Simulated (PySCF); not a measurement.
PySCF input for Se(Br)(GeH3) (BrGeH3Se), SMILES Br[Se][GeH3], PBE/def2-TZVPD. Geometry optimised at ωB97X-D3(BJ)/def2-SVP. The structure was generated by enumeration, and PubChem lists no compound with its InChIKey, so it may never have been made.

```python
import numpy as np
from pyscf import gto, scf, dft, lo
from pyscf.data import radii
from pyscf.prop.polarizability import rks as pol

mol = gto.M(
    atom='''
    Se    0.11369132   -0.07152783    1.08051689
    Br    0.40770198   -1.61217656   -0.63616469
    Ge   -0.50752603    1.65170557   -0.39016339
    H    -0.78654582    2.86209724    0.51217079
    H     0.65550688    1.92338095   -1.34786197
    H    -1.76320229    1.21806937   -1.15088997
    ''',
    basis='def2-TZVPD',
    charge=0,
    spin=0,
    max_memory=1600,
    verbose=4,
)
mf = dft.RKS(mol, xc='pbe').density_fit(auxbasis='def2-universal-jkfit')
mf.grids.level = 3
mf.conv_tol = 1e-10
mf.max_cycle = 100
mf.kernel()
mf.analyze()

# [left out here: the lines that compute and print the populations, bond orders and multipoles]
```

Log of the run:

```
[...]
MO #110 energy= 0.51159738479778   occ= 0
MO #111 energy= 0.533302605498061  occ= 0
MO #112 energy= 0.546738045635369  occ= 0
MO #113 energy= 0.554420260265701  occ= 0
MO #114 energy= 0.571408120846628  occ= 0
MO #115 energy= 0.598520762463079  occ= 0
MO #116 energy= 0.604468894832905  occ= 0
MO #117 energy= 0.669601331013752  occ= 0
MO #118 energy= 0.687472226163106  occ= 0
MO #119 energy= 0.896243569195239  occ= 0
MO #120 energy= 0.926871556940644  occ= 0
MO #121 energy= 0.931875738113342  occ= 0
MO #122 energy= 0.939262031829376  occ= 0
MO #123 energy= 0.953183019085796  occ= 0
MO #124 energy= 0.991578518225854  occ= 0
MO #125 energy= 1.014135646605     occ= 0
MO #126 energy= 1.0557089569113    occ= 0
MO #127 energy= 1.06124986324152   occ= 0
MO #128 energy= 1.08860339739729   occ= 0
MO #129 energy= 1.13367512458007   occ= 0
MO #130 energy= 1.15124762737244   occ= 0
MO #131 energy= 1.15702158406148   occ= 0
MO #132 energy= 1.16448288878591   occ= 0
MO #133 energy= 1.21510798480251   occ= 0
MO #134 energy= 1.2195601203385    occ= 0
MO #135 energy= 1.24918022965028   occ= 0
MO #136 energy= 1.25959163435378   occ= 0
MO #137 energy= 1.28100141767631   occ= 0
MO #138 energy= 1.30215752117337   occ= 0
MO #139 energy= 1.30706830051371   occ= 0
MO #140 energy= 1.36809483430189   occ= 0
MO #141 energy= 1.41181303820317   occ= 0
MO #142 energy= 1.43719427369401   occ= 0
MO #143 energy= 1.43855588673061   occ= 0
MO #144 energy= 1.448728383952     occ= 0
MO #145 energy= 1.45256559107194   occ= 0
MO #146 energy= 1.45899854204776   occ= 0
MO #147 energy= 1.46337830662276   occ= 0
MO #148 energy= 1.47088822460168   occ= 0
MO #149 energy= 1.48014701099879   occ= 0
MO #150 energy= 1.49864211586914   occ= 0
MO #151 energy= 1.50691887213852   occ= 0
MO #152 energy= 1.58256350013497   occ= 0
MO #153 energy= 1.62218640410618   occ= 0
MO #154 energy= 1.65881585219523   occ= 0
MO #155 energy= 1.65973306793696   occ= 0
MO #156 energy= 1.67746029174149   occ= 0
MO #157 energy= 1.70558600619123   occ= 0
MO #158 energy= 1.73880921032052   occ= 0
MO #159 energy= 1.75558347368927   occ= 0
MO #160 energy= 1.76672921242125   occ= 0
MO #161 energy= 1.8154730243936    occ= 0
MO #162 energy= 1.83913334367707   occ= 0
MO #163 energy= 1.87265603821507   occ= 0
MO #164 energy= 1.90538709054074   occ= 0
MO #165 energy= 1.91213857018117   occ= 0
MO #166 energy= 1.97149766266114   occ= 0
MO #167 energy= 1.98402854112563   occ= 0
MO #168 energy= 2.40190313017007   occ= 0
MO #169 energy= 2.40391212526781   occ= 0
MO #170 energy= 2.40864690451397   occ= 0
MO #171 energy= 2.44199070335105   occ= 0
MO #172 energy= 2.58393356495062   occ= 0
MO #173 energy= 2.6844378926366    occ= 0
MO #174 energy= 2.69821709326879   occ= 0
MO #175 energy= 2.7223254280384    occ= 0
MO #176 energy= 2.73856153387435   occ= 0
MO #177 energy= 2.83669819473124   occ= 0
MO #178 energy= 2.89221617026137   occ= 0
MO #179 energy= 2.92721875797428   occ= 0
MO #180 energy= 3.47055842796297   occ= 0
MO #181 energy= 3.50917301517271   occ= 0
MO #182 energy= 3.51451905682796   occ= 0
MO #183 energy= 3.52326358856787   occ= 0
MO #184 energy= 3.62116399324795   occ= 0
MO #185 energy= 4.03080684192668   occ= 0
MO #186 energy= 4.03296835211639   occ= 0
MO #187 energy= 4.05341933451463   occ= 0
MO #188 energy= 4.09249857732111   occ= 0
MO #189 energy= 4.22437667005056   occ= 0
MO #190 energy= 4.2780367938352    occ= 0
MO #191 energy= 4.29888562920664   occ= 0
MO #192 energy= 4.46977543590862   occ= 0
MO #193 energy= 5.53311733642723   occ= 0
MO #194 energy= 6.65844021202959   occ= 0
MO #195 energy= 7.3992175996362    occ= 0
 ** Mulliken pop on meta-lowdin orthogonal AOs  **
 ** Mulliken pop  **
pop of  0 Se 1s           1.99997
pop of  0 Se 2s           1.99959
pop of  0 Se 3s           1.99862
pop of  0 Se 4s           1.84366
pop of  0 Se 5s           0.00299
pop of  0 Se 6s           0.00144
pop of  0 Se 7s           0.00056
pop of  0 Se 2px          1.99998
pop of  0 Se 2py          1.99998
pop of  0 Se 2pz          1.99998
pop of  0 Se 3px          1.99980
pop of  0 Se 3py          1.99973
pop of  0 Se 3pz          1.99973
pop of  0 Se 4px          1.86549
pop of  0 Se 4py          1.08029
pop of  0 Se 4pz          1.17237
pop of  0 Se 5px          0.00250
pop of  0 Se 5py          0.00815
pop of  0 Se 5pz          0.00353
pop of  0 Se 6px          0.00052
pop of  0 Se 6py          0.00027
pop of  0 Se 6pz          0.00018
pop of  0 Se 7px          0.00032
pop of  0 Se 7py          0.00041
pop of  0 Se 7pz          0.00023
pop of  0 Se 3dxy         1.99980
pop of  0 Se 3dyz         1.99974
pop of  0 Se 3dz^2        1.99978
pop of  0 Se 3dxz         1.99981
pop of  0 Se 3dx2-y2      1.99980
pop of  0 Se 4dxy         0.00379
pop of  0 Se 4dyz         0.00825
pop of  0 Se 4dz^2        0.00775
pop of  0 Se 4dxz         0.00521
pop of  0 Se 4dx2-y2      0.00380
pop of  0 Se 5dxy         0.00038
pop of  0 Se 5dyz         0.00033
pop of  0 Se 5dz^2        0.00053
pop of  0 Se 5dxz         0.00022
pop of  0 Se 5dx2-y2      0.00027
pop of  0 Se 6dxy         0.00027
pop of  0 Se 6dyz         0.00009
pop of  0 Se 6dz^2        0.00032
pop of  0 Se 6dxz         0.00036
pop of  0 Se 6dx2-y2      0.00022
pop of  0 Se 7dxy         0.00011
pop of  0 Se 7dyz         0.00007
pop of  0 Se 7dz^2        0.00023
pop of  0 Se 7dxz         0.00030
pop of  0 Se 7dx2-y2      0.00009
pop of  0 Se 4f-3         0.00051
pop of  0 Se 4f-2         0.00045
pop of  0 Se 4f-1         0.00038
pop of  0 Se 4f+0         0.00032
pop of  0 Se 4f+1         0.00028
pop of  0 Se 4f+2         0.00078
pop of  0 Se 4f+3         0.00051
pop of  1 Br 1s           1.99997
pop of  1 Br 2s           1.99923
pop of  1 Br 3s           1.99854
pop of  1 Br 4s           1.95120
pop of  1 Br 5s           0.00297
pop of  1 Br 6s           0.00171
pop of  1 Br 7s           0.00061
pop of  1 Br 2px          1.99998
pop of  1 Br 2py          1.99998
pop of  1 Br 2pz          1.99998
pop of  1 Br 3px          1.99976
pop of  1 Br 3py          1.99967
pop of  1 Br 3pz          1.99966
pop of  1 Br 4px          1.97616
pop of  1 Br 4py          1.63679
pop of  1 Br 4pz          1.54336
pop of  1 Br 5px          0.00233
pop of  1 Br 5py          0.00324
pop of  1 Br 5pz          0.00340
pop of  1 Br 6px          0.00035
pop of  1 Br 6py          0.00027
pop of  1 Br 6pz          0.00034
pop of  1 Br 7px          0.00017
pop of  1 Br 7py          0.00024
pop of  1 Br 7pz          0.00029
pop of  1 Br 3dxy         1.99989
pop of  1 Br 3dyz         1.99987
pop of  1 Br 3dz^2        1.99988
pop of  1 Br 3dxz         1.99989
pop of  1 Br 3dx2-y2      1.99989
pop of  1 Br 4dxy         0.00286
pop of  1 Br 4dyz         0.00510
pop of  1 Br 4dz^2        0.00300
pop of  1 Br 4dxz         0.00330
pop of  1 Br 4dx2-y2      0.00276
pop of  1 Br 5dxy         0.00016
pop of  1 Br 5dyz         0.00019
pop of  1 Br 5dz^2        0.00018
pop of  1 Br 5dxz         0.00009
pop of  1 Br 5dx2-y2      0.00026
pop of  1 Br 6dxy         0.00012
pop of  1 Br 6dyz         0.00018
pop of  1 Br 6dz^2        0.00027
pop of  1 Br 6dxz         0.00012
pop of  1 Br 6dx2-y2      0.00010
pop of  1 Br 7dxy         0.00011
pop of  1 Br 7dyz         0.00006
pop of  1 Br 7dz^2        0.00017
pop of  1 Br 7dxz         0.00011
pop of  1 Br 7dx2-y2      0.00006
pop of  1 Br 4f-3         0.00017
pop of  1 Br 4f-2         0.00036
pop of  1 Br 4f-1         0.00062
pop of  1 Br 4f+0         0.00025
pop of  1 Br 4f+1         0.00012
pop of  1 Br 4f+2         0.00049
pop of  1 Br 4f+3         0.00016
pop of  2 Ge 1s           1.99998
pop of  2 Ge 2s           1.99965
pop of  2 Ge 3s           1.99891
pop of  2 Ge 4s           1.20374
pop of  2 Ge 5s           0.00460
pop of  2 Ge 6s           0.00122
pop of  2 Ge 7s           0.00031
pop of  2 Ge 2px          1.99995
pop of  2 Ge 2py          1.99995
pop of  2 Ge 2pz          1.99995
pop of  2 Ge 3px          1.99981
pop of  2 Ge 3py          1.99979
pop of  2 Ge 3pz          1.99980
pop of  2 Ge 4px          0.88874
pop of  2 Ge 4py          0.77373
pop of  2 Ge 4pz          0.83207
pop of  2 Ge 5px          0.00699
pop of  2 Ge 5py          0.00665
pop of  2 Ge 5pz          0.00728
pop of  2 Ge 6px          0.00018
pop of  2 Ge 6py          0.00015
pop of  2 Ge 6pz          0.00021
pop of  2 Ge 3dxy         1.99895
pop of  2 Ge 3dyz         1.99868
pop of  2 Ge 3dz^2        1.99904
pop of  2 Ge 3dxz         1.99858
pop of  2 Ge 3dx2-y2      1.99871
pop of  2 Ge 4dxy         0.00218
pop of  2 Ge 4dyz         0.00363
pop of  2 Ge 4dz^2        0.00101
pop of  2 Ge 4dxz         0.00414
pop of  2 Ge 4dx2-y2      0.00275
pop of  2 Ge 5dxy         0.00124
pop of  2 Ge 5dyz         0.00137
pop of  2 Ge 5dz^2        0.00067
pop of  2 Ge 5dxz         0.00144
pop of  2 Ge 5dx2-y2      0.00120
pop of  2 Ge 6dxy         0.00022
pop of  2 Ge 6dyz         0.00049
pop of  2 Ge 6dz^2        0.00029
pop of  2 Ge 6dxz         0.00056
pop of  2 Ge 6dx2-y2      0.00049
pop of  2 Ge 7dxy         0.00011
pop of  2 Ge 7dyz         0.00012
pop of  2 Ge 7dz^2        0.00040
pop of  2 Ge 7dxz         0.00024
pop of  2 Ge 7dx2-y2      0.00015
pop of  2 Ge 4f-3         0.00015
pop of  2 Ge 4f-2         0.00085
pop of  2 Ge 4f-1         0.00022
pop of  2 Ge 4f+0         0.00007
pop of  2 Ge 4f+1         0.00020
pop of  2 Ge 4f+2         0.00172
pop of  2 Ge 4f+3         0.00017
pop of  3 H 1s            1.02519
pop of  3 H 2s            0.00366
pop of  3 H 3s            0.00052
pop of  3 H 2px           0.00028
pop of  3 H 2py           0.00126
pop of  3 H 2pz           0.00066
pop of  3 H 3px           0.00079
pop of  3 H 3py           0.00046
pop of  3 H 3pz           0.00078
pop of  4 H 1s            1.02392
pop of  4 H 2s            0.00395
pop of  4 H 3s            0.00067
pop of  4 H 2px           0.00126
pop of  4 H 2py           0.00040
pop of  4 H 2pz           0.00093
pop of  4 H 3px           0.00061
pop of  4 H 3py           0.00091
pop of  4 H 3pz           0.00080
pop of  5 H 1s            1.02369
pop of  5 H 2s            0.00395
pop of  5 H 3s            0.00067
pop of  5 H 2px           0.00138
pop of  5 H 2py           0.00052
pop of  5 H 2pz           0.00069
pop of  5 H 3px           0.00063
pop of  5 H 3py           0.00085
pop of  5 H 3pz           0.00084
 [note: PySCF takes these on meta-Lowdin orbitals]
 ** Mulliken atomic charges  **
charge of    0Se =     -0.01506
charge of    1Br =     -0.14098
charge of    2Ge =      0.25631
charge of    3H =     -0.03359
charge of    4H =     -0.03346
charge of    5H =     -0.03322
Dipole moment(X, Y, Z, Debye): -0.45613,  1.54181, -0.15037
Mulliken charges [-0.0977 -0.1349  0.0148  0.062   0.0777  0.0781] spin [0. 0. 0. 0. 0. 0.]
lowdin charges [-0.016   0.0055  0.3765 -0.1281 -0.119  -0.1189] spin [0. 0. 0. 0. 0. 0.]
meta_lowdin charges [-0.0151 -0.141   0.2563 -0.0336 -0.0335 -0.0332] spin [0. 0. 0. 0. 0. 0.]
IAO charges [-0.0362 -0.13    0.3403 -0.0589 -0.0576 -0.0574] spin [0. 0. 0. 0. 0. 0.]
bond order Se1-Br2: Mayer 0.920, Wiberg (Lowdin) 2.360
bond order Se1-Ge3: Mayer 0.916, Wiberg (Lowdin) 1.614
bond order Br2-Ge3: Mayer 0.031, Wiberg (Lowdin) 0.396
bond order Se1-H4: Mayer 0.021, Wiberg (Lowdin) 0.171
bond order Ge3-H4: Mayer 0.906, Wiberg (Lowdin) 0.938
bond order Se1-H5: Mayer 0.024, Wiberg (Lowdin) 0.173
bond order Ge3-H5: Mayer 0.900, Wiberg (Lowdin) 0.926
bond order H4-H5: Mayer 0.020, Wiberg (Lowdin) 0.123
bond order Se1-H6: Mayer 0.024, Wiberg (Lowdin) 0.173
bond order Ge3-H6: Mayer 0.900, Wiberg (Lowdin) 0.926
bond order H4-H6: Mayer 0.020, Wiberg (Lowdin) 0.123
bond order H5-H6: Mayer 0.027, Wiberg (Lowdin) 0.126
dipole / D [-0.4561  1.5418 -0.1504] traceless quadrupole (Buckingham) / D A [[-3.087  -1.6107  0.2789]
 [-1.6107  2.1544  0.3965]
 [ 0.2789  0.3965  0.9326]]
ESP charges [-0.0389 -0.0623  0.0228  0.0533  0.0125  0.0127]
Isotropic polarizability 86.8219707707
Polarizability anisotropy 28.4741185637
 [note: both in bohr^3. This anisotropy is taken from the diagonal elements alone, so it depends on the axes; the rotation-invariant one also includes the off-diagonal elements (xy -9.91, xz 0.44, yz 3.06) and is larger]
```

Self-consistency was reached.
